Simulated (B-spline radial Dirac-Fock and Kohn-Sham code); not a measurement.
X-ray scattering factor of Md⁸⁴⁺

System: the Md⁸⁴⁺ ion in the configuration 1s2 2s2 2p6 3s2 3p5.

Level of theory: Dirac-Fock densities; a radial finite-basis atomic code. f₀ is the Fourier transform of the spherical electron density, S the Waller-Hartree incoherent function, and s = sin θ/λ.

| s (Å⁻¹) | f₀ | S |
| --- | --- | --- |
| 0 | 17.000 | 0.000 |
| 0.05 | 16.997 | 0.003 |
| 0.1 | 16.989 | 0.012 |
| 0.15 | 16.976 | 0.028 |
| 0.2 | 16.958 | 0.050 |
| 0.25 | 16.934 | 0.078 |
| 0.3 | 16.905 | 0.112 |
| 0.35 | 16.871 | 0.151 |
| 0.4 | 16.831 | 0.197 |
| 0.45 | 16.787 | 0.249 |
| 0.5 | 16.738 | 0.306 |
| 0.6 | 16.624 | 0.436 |
| 0.7 | 16.492 | 0.587 |
| 0.8 | 16.341 | 0.756 |
| 0.9 | 16.174 | 0.944 |
| 1 | 15.990 | 1.147 |
| 1.1 | 15.791 | 1.364 |
| 1.2 | 15.578 | 1.593 |
| 1.4 | 15.114 | 2.081 |
| 1.6 | 14.609 | 2.596 |
| 1.8 | 14.073 | 3.126 |
| 2 | 13.516 | 3.660 |
| 2.5 | 12.095 | 4.954 |
| 3 | 10.735 | 6.128 |
| 3.5 | 9.523 | 7.156 |
| 4 | 8.501 | 8.040 |
| 5 | 7.015 | 9.450 |
| 6 | 6.061 | 10.519 |

f₀ starts at the number of electrons, 17, and has fallen to half at s ≈ 4.00 Å⁻¹. The sum of ⟨r²⟩ over the electrons is 0.1443 bohr².

Values without a named source are computed, but for edge energies of neutral atoms, which are taken from tables.
